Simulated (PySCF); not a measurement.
hafnium atom (Hf), triplet (core potentials on Hf).

Input for PySCF:
```python
from pyscf import gto, scf, dft

mol = gto.M(
    atom='''
Hf    0.00000000    0.00000000    0.00000000
''',
    basis='def2-svp',
    ecp={'Hf': 'def2-svp'},
    spin=2,
    verbose=4,
)

mf = dft.UKS(mol)
mf.xc = 'pbe'
mf = mf.density_fit(auxbasis='def2-universal-jkfit')
mf.kernel()
```

Q: What does this run give for the number of basis functions?

A: 
```json
{
 "number_of_basis_functions": "32"
}
```
